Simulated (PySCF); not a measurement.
Dipole moment and polarisability of cis-RuBr2(CO)4

Compound: cis-RuBr2(CO)4, C4Br2O4Ru (singlet state).
Structure used (PBE0-D3(BJ)/def2-SVP), in Å, numbered top down from 1:
```xyz
11
C4Br2O4Ru angstrom
Ru     0.110   -0.007    0.102
Br     0.060    0.035    2.648
C      0.225   -0.039   -1.798
O      0.302   -0.060   -2.931
Br     2.655   -0.051    0.051
C     -1.791    0.023    0.225
O     -2.924    0.040    0.304
C      0.319    1.939    0.256
O      0.483    3.049    0.393
C      0.263   -1.952    0.309
O      0.396   -3.062    0.473
```

Level: CAM-B3LYP/def2-SVPD (PySCF), static field, nuclei fixed, core orbitals frozen in the response. The polarisability tensor in these axes (au):

```
x   144.01  -0.46  -6.92
y    -0.46 126.35   0.51
z    -6.92   0.51 144.07
```

Question: What are the eigenvalues, a third of the trace, and Δα (Δα² = ½Σ(αi − αj)² over the three pairs)?

Answer: Principal values 126.33, 137.12 and 150.98 au; mean 138.14 au = 20.47 Å³ = 22.78 × 10⁻⁴⁰ C²·m²/J; Δα = 21.40 au (15 % of the mean).

Question: What is the dipole moment, and where does it point?

Answer: (-3.53, 0.01, -3.53) D, 4.99 D in size, pointing from the negative to the positive side. Measured along this direction, the outermost atoms are Br5 and Br2 at the negative end and O4 and O7 at the positive end.

Question: What would n − 1 = 2πNα be for an ideal gas of these molecules at 298.15 K and 1 atm, electronic part alone?

Answer: N = p/kT = 2.4615 × 10¹⁹ cm⁻³, so n − 1 = 2π × N × 20.47 × 10⁻²⁴ cm³ = 3166 × 10⁻⁶ at long wavelengths.

Question: Find the Langevin capture rate constant for NH4+ (18.034 u) meeting this molecule (371.721 u), k = 2.342 × 10⁻⁹ cm³/s × √(α in Å³ / reduced mass in u).

Answer: The reduced mass is 17.20 u, so k = 2.55 × 10⁻⁹ cm³/s. The formula leaves out the permanent dipole, which adds to the capture rate.

Question: Rayleigh depolarisation ratio (linearly polarised light, static tensor)?

Answer: ρ = 3Δα²/(45ᾱ² + 4Δα²) = 1374.2/(858754 + 1832.3) = 0.0016.

Question: Give the principal axes and the span of the nuclei along them.

Answer: Largest value along (-0.71, 0.03, 0.71), where the nuclei span 4.57 Å; middle along (0.71, 0.00, 0.71), 3.77 Å; least along (0.02, 1.00, -0.02), 6.11 Å. The strongest response doesn't lie along the longest of the three spans.

Question: What molar refraction does this α imply?

Answer: Lorentz–Lorenz: R = (4π/3)N_A α = 2.5225 cm³/(mol·Å³) × 20.47 Å³ = 51.6 cm³/mol, in the limit of long wavelengths.

Isolated species at its PBE0-D3(BJ)/def2-SVP geometry, gas phase. Atoms past krypton carry effective core potentials; spin–orbit coupling is left out. The calculation is non-relativistic apart from the core potentials, for bromine too.

The TDDFT CAM-B3LYP/def2-SVPD run behind this (11 atoms in its input) took 3.2 min of wall time on one thread of Arm Neoverse V1, with a peak memory of 1.8 GiB. The host was shared with other jobs, which can slow a run.
